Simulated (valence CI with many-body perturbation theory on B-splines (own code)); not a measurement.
## E1 transitions of Ac56+

Calculated by valence CI with perturbative core correlation (CI+MBPT): five valence electrons over a frozen Dirac-Fock core [Ar] 3d10, a basis of 9 s, 9 p, 8 d, 6 f, 3 g, 1 h functions for each j, with the one-electron correlation potential Σ1, the two-electron term Σ2, the three-electron term Σ3, Breit, model QED; selected CI, second order for the rest (own B-spline code, finite nucleus).

No measured spectrum was set against this ion. As an estimate, large intervals hold to a few tenths of a per cent, small ones and those within an open d or f shell to about a per cent. Among the levels kept, up to 350 cm⁻¹ of a level comes from second order outside the variational space, and about a tenth of that is noise between levels of different J, which matters for small intervals.

Lines 51 to 100 of 199 in falling wavelength, among levels below 712.45 eV, chosen from the strongest by gf and those to the six lowest levels. Wavelengths and rates use the calculated energies. Electric multipoles are in the length gauge, E1 and E2 with the static RPA response of the core. Weak lines are less certain than strong ones. Lines between different terms over intervals too small for the method are left out, as are lines whose strength nearly cancels. The highest levels of a list are the least certain.

Levels are named by their leading jj configuration (3d3/2^4 stands for four electrons in 3d with j = 3/2), which in mixed levels can hold well under half, so a name can repeat and another be missing. Letters in brackets count levels of one name in rising energy.

| λ vac (Å) | Upper | Lower | A (s⁻¹) | S (a.u.) with core polarisation | S without |
| --- | --- | --- | --- | --- | --- |
| 81.10 | (4s 4p1/2^2 4p3/2 4d5/2) J=5/2 [b] | (4s^2 4p1/2 4p3/2 4d5/2) J=5/2 [b] | 1.99e+10 | 3.14e-02 | 3.31e-02 |
| 80.11 | (4s 4p1/2 4p3/2^3) J=1/2 | (4s^2 4p3/2^3) J=3/2 | 5.24e+10 | 2.66e-02 | 2.80e-02 |
| 80.04 | (4s 4p1/2^2 4p3/2^2) J=3/2 | (4s^2 4p1/2 4p3/2^2) J=5/2 | 6.58e+10 | 6.66e-02 | 7.02e-02 |
| 79.51 | (4s 4p1/2^2 4p3/2 4d3/2) J=3/2 [b] | (4s^2 4p1/2 4p3/2 4d3/2) J=1/2 [a] | 9.31e+09 | 9.24e-03 | 9.74e-03 |
| 79.48 | (4s 4p1/2^2 4p3/2 4d5/2) J=7/2 [a] | (4s^2 4p1/2 4p3/2 4d5/2) J=7/2 [a] | 8.30e+09 | 1.65e-02 | 1.74e-02 |
| 79.47 | (4s 4p1/2^2 4p3/2 4d3/2) J=3/2 [b] | (4s^2 4p1/2 4p3/2 4d3/2) J=3/2 [a] | 4.65e+09 | 4.61e-03 | 4.86e-03 |
| 79.42 | (4s 4p1/2 4p3/2^3) J=3/2 [b] | (4s^2 4p3/2^3) J=3/2 | 3.72e+10 | 3.68e-02 | 3.89e-02 |
| 78.99 | (4s 4p1/2^2 4p3/2 4d5/2) J=7/2 [b] | (4s^2 4p1/2 4p3/2 4d5/2) J=9/2 | 4.47e+10 | 8.70e-02 | 9.17e-02 |
| 78.95 | (4s 4p1/2^2 4p3/2 4d3/2) J=3/2 [b] | (4s^2 4p1/2 4p3/2 4d3/2) J=5/2 [a] | 3.45e+10 | 3.35e-02 | 3.53e-02 |
| 78.52 | (4s 4p1/2^2 4p3/2 4d3/2) J=5/2 [b] | (4s^2 4p1/2 4p3/2 4d3/2) J=7/2 | 6.33e+10 | 9.07e-02 | 9.56e-02 |
| 77.54 | (4s 4p1/2^2 4p3/2^2) J=1/2 | (4s^2 4p1/2 4p3/2^2) J=3/2 | 2.43e+08 | 1.12e-04 | 1.17e-04 |
| 76.60 | (4s 4p1/2^2 4p3/2^2) J=3/2 | (4s^2 4p1/2 4p3/2^2) J=3/2 | 2.17e+10 | 1.93e-02 | 2.03e-02 |
| 75.94 | (4s 4p1/2^2 4p3/2 4d5/2) J=3/2 [b] | (4s^2 4p1/2 4p3/2 4d5/2) J=5/2 [a] | 1.41e+10 | 1.22e-02 | 1.28e-02 |
| 75.52 | (4s 4p1/2^2 4p3/2 4d3/2) J=5/2 [b] | (4s^2 4p1/2 4p3/2 4d3/2) J=3/2 [a] | 5.50e+09 | 7.01e-03 | 7.38e-03 |
| 75.52 | (4s 4p1/2^2 4p3/2 4d3/2) J=1/2 [b] | (4s^2 4p1/2 4p3/2 4d3/2) J=1/2 [a] | 1.09e+10 | 4.62e-03 | 4.87e-03 |
| 75.48 | (4s 4p1/2^2 4p3/2 4d3/2) J=1/2 [b] | (4s^2 4p1/2 4p3/2 4d3/2) J=3/2 [a] | 4.87e+10 | 2.07e-02 | 2.18e-02 |
| 75.16 | (4s 4p1/2^2 4p3/2 4d5/2) J=7/2 [b] | (4s^2 4p1/2 4p3/2 4d5/2) J=7/2 [a] | 2.03e+10 | 3.41e-02 | 3.59e-02 |
| 73.38 | (4s 4p1/2^2 4p3/2 4d5/2) J=5/2 [b] | (4s^2 4p1/2 4p3/2 4d5/2) J=3/2 [a] | 4.83e+09 | 5.65e-03 | 5.95e-03 |
| 67.46 | (4s 4p1/2^2 4p3/2 4d3/2) J=5/2 [a] | (4s 4p1/2^2 4p3/2^2) J=3/2 | 8.34e+09 | 7.58e-03 | 7.99e-03 |
| 67.15 | (4s 4p1/2^2 4p3/2 4d3/2) J=3/2 [a] | (4s 4p1/2^2 4p3/2^2) J=3/2 | 6.70e+09 | 4.01e-03 | 4.21e-03 |
| 67.04 | (4s 4p1/2^2 4p3/2 4d3/2) J=1/2 [a] | (4s 4p1/2^2 4p3/2^2) J=3/2 | 1.50e+10 | 4.45e-03 | 4.66e-03 |
| 66.96 | (4s^2 4p1/2 4d3/2^2) J=5/2 | (4s^2 4p1/2 4p3/2 4d3/2) J=3/2 [b] | 4.81e+09 | 4.28e-03 | 4.49e-03 |
| 66.44 | (4s 4p1/2^2 4p3/2 4d3/2) J=3/2 [a] | (4s 4p1/2^2 4p3/2^2) J=1/2 | 1.01e+10 | 5.84e-03 | 6.13e-03 |
| 66.33 | (4s 4p1/2^2 4p3/2 4d3/2) J=1/2 [a] | (4s 4p1/2^2 4p3/2^2) J=1/2 | 9.66e+09 | 2.78e-03 | 2.92e-03 |
| 66.04 | (4s^2 4p1/2 4d3/2^2) J=5/2 | (4s^2 4p1/2 4p3/2 4d3/2) J=5/2 [b] | 1.13e+10 | 9.64e-03 | 1.01e-02 |
| 64.41 | (4s^2 4p1/2 4p3/2 4d3/2) J=3/2 [a] | (4s^2 4p1/2 4p3/2^2) J=1/2 | 8.07e+09 | 4.25e-03 | 4.45e-03 |
| 64.38 | (4s^2 4p1/2 4p3/2 4d3/2) J=1/2 [a] | (4s^2 4p1/2 4p3/2^2) J=1/2 | 7.38e+09 | 1.94e-03 | 2.04e-03 |
| 61.84 | (4s^2 4p1/2 4p3/2 4d3/2) J=5/2 [a] | (4s^2 4p1/2 4p3/2^2) J=5/2 | 1.99e+10 | 1.40e-02 | 1.46e-02 |
| 61.52 | (4s^2 4p1/2 4p3/2 4d3/2) J=3/2 [a] | (4s^2 4p1/2 4p3/2^2) J=5/2 | 2.23e+10 | 1.02e-02 | 1.07e-02 |
| 61.19 | (4s 4p1/2^2 4p3/2 4d3/2) J=3/2 [b] | (4s 4p1/2^2 4p3/2^2) J=3/2 | 2.73e+10 | 1.24e-02 | 1.30e-02 |
| 60.60 | (4s 4p1/2^2 4p3/2 4d3/2) J=3/2 [b] | (4s 4p1/2^2 4p3/2^2) J=1/2 | 9.06e+09 | 3.98e-03 | 4.18e-03 |
| 60.29 | (4s 4p1/2^2 4p3/2 4d3/2) J=5/2 [a] | (4s 4p1/2^2 4p3/2^2) J=5/2 | 2.32e+10 | 1.51e-02 | 1.58e-02 |
| 60.04 | (4s 4p1/2^2 4p3/2 4d3/2) J=3/2 [a] | (4s 4p1/2^2 4p3/2^2) J=5/2 | 4.46e+10 | 1.91e-02 | 2.00e-02 |
| 59.91 | (4s^2 4p1/2 4d3/2^2) J=5/2 | (4s^2 4p1/2 4p3/2 4d3/2) J=7/2 | 5.91e+09 | 3.76e-03 | 3.92e-03 |
| 59.82 | (4s^2 4p1/2 4d3/2^2) J=1/2 | (4s^2 4p1/2 4p3/2 4d3/2) J=1/2 [b] | 2.64e+10 | 5.57e-03 | 5.84e-03 |
| 59.77 | (4s^2 4p1/2 4p3/2 4d3/2) J=5/2 [a] | (4s^2 4p1/2 4p3/2^2) J=3/2 | 7.90e+06 | 4.99e-06 | 5.00e-06 |
| 59.67 | (4s^2 4p1/2 4p3/2 4d3/2) J=7/2 | (4s^2 4p1/2 4p3/2^2) J=5/2 | 4.09e+09 | 3.43e-03 | 3.60e-03 |
| 59.50 | (4s^2 4p1/2 4d3/2^2) J=1/2 | (4s^2 4p1/2 4p3/2 4d3/2) J=3/2 [b] | 1.20e+10 | 2.49e-03 | 2.60e-03 |
| 59.47 | (4s^2 4p1/2 4p3/2 4d3/2) J=3/2 [a] | (4s^2 4p1/2 4p3/2^2) J=3/2 | 1.29e+10 | 5.36e-03 | 5.60e-03 |
| 59.45 | (4s^2 4p1/2 4p3/2 4d3/2) J=1/2 [a] | (4s^2 4p1/2 4p3/2^2) J=3/2 | 1.55e+10 | 3.21e-03 | 3.36e-03 |
| 59.38 | (4s^2 4p1/2^2 4d3/2) J=3/2 | (4s^2 4p1/2^2 4p3/2) J=3/2 | 3.81e+10 | 1.57e-02 | 1.65e-02 |
| 58.82 | (4s 4p1/2^2 4p3/2 4d3/2) J=5/2 [b] | (4s 4p1/2^2 4p3/2^2) J=3/2 | 3.36e+09 | 2.02e-03 | 2.11e-03 |
| 58.79 | (4s 4p1/2^2 4p3/2 4d3/2) J=1/2 [b] | (4s 4p1/2^2 4p3/2^2) J=3/2 | 3.05e+10 | 6.12e-03 | 6.41e-03 |
| 58.31 | (4s 4p1/2^2 4p3/2 4d3/2) J=7/2 | (4s 4p1/2^2 4p3/2^2) J=5/2 | 5.15e+09 | 4.03e-03 | 4.25e-03 |
| 58.25 | (4s 4p1/2^2 4p3/2 4d3/2) J=1/2 [b] | (4s 4p1/2^2 4p3/2^2) J=1/2 | 1.48e+10 | 2.89e-03 | 3.02e-03 |
| 58.21 | (4s^2 4p1/2 4d3/2^2) J=3/2 | (4s^2 4p1/2 4p3/2 4d3/2) J=1/2 [b] | 8.58e+09 | 3.34e-03 | 3.49e-03 |
| 58.15 | (4s^2 4p1/2 4d3/2^2) J=5/2 | (4s^2 4p1/2 4p3/2 4d3/2) J=3/2 [a] | 1.72e+10 | 1.00e-02 | 1.05e-02 |
| 57.91 | (4s^2 4p1/2 4d3/2^2) J=3/2 | (4s^2 4p1/2 4p3/2 4d3/2) J=3/2 [b] | 1.33e+10 | 5.09e-03 | 5.30e-03 |
| 57.87 | (4s^2 4p1/2 4d3/2^2) J=5/2 | (4s^2 4p1/2 4p3/2 4d3/2) J=5/2 [a] | 1.97e+10 | 1.13e-02 | 1.19e-02 |
| 57.22 | (4s^2 4p1/2 4d3/2^2) J=3/2 | (4s^2 4p1/2 4p3/2 4d3/2) J=5/2 [b] | 1.99e+10 | 7.34e-03 | 7.70e-03 |

Timing: the run behind this needed 3.7 min of wall time on one thread of Arm Neoverse V1. The host was shared, so the time is rough.
